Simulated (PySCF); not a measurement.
Cl5OSi2, SMILES O([Si](Cl)Cl)[Si](Cl)(Cl)Cl (connectivity only; charge and spin as stated), charge +1, multiplicity 1. Atoms are numbered in the order given.

```xyz
8

Cl     1.7295     2.3817     0.0000
Si    -0.1285     1.7573     0.0000
Cl    -1.5808     3.0702     0.0000
O     -0.4792     0.2314     0.0000
Si    -0.0647    -1.4394     0.0000
Cl    -0.8566    -2.1821    -1.6807
Cl     1.9490    -1.4585     0.0000
Cl    -0.8566    -2.1821     1.6807
```
Charge +1, spin multiplicity 1.

The structure is a stationary point at ωB97X-D3(BJ)/def2-SVP. The spin state was assumed, not searched. The isomer is the one that the SMILES or the coordinates give; other isomers of the formula were not compared. Other conformers were not sampled.

Method: ωB97X/def2-TZVP (PySCF).

ESP charges are fitted to the potential on shells at 1.4 to 2.0 van der Waals radii. Atomic charges (e):

```tsv
atom	IAO	ESP fit	Mulliken	meta-Löwdin
Cl1	-0.10	0.16	?	-0.06
Si2	1.45	0.53	?	1.34
Cl3	-0.10	0.17	?	-0.06
O4	-0.84	-0.13	-0.28	-0.78
Si5	1.27	-0.07	0.60	1.15
Cl6	-0.22	0.13	?	-0.19
Cl7	-0.24	0.09	?	-0.21
Cl8	-0.22	0.13	?	-0.19
```

### Question
Some entries are withheld; supply them. (The exact figures need the calculation; the answer reports its results.)

### Answer

- Cl1, Mulliken: 0.08
- Si2, Mulliken: 0.73
- Cl3, Mulliken: 0.09
- Cl6, Mulliken: -0.06
- Cl7, Mulliken: -0.09
- Cl8, Mulliken: -0.06

Computed Mayer and Wiberg (Löwdin basis) orders of the bonds:
```csv
bond,Mayer,Wiberg
Cl1–Si2,1.51,2.17
Si2–Cl3,1.53,2.17
Si2–O4,1.50,1.90
O4–Si5,0.87,1.25
Si5–Cl6,1.37,1.99
Si5–Cl7,1.31,1.93
Si5–Cl8,1.37,1.99
```
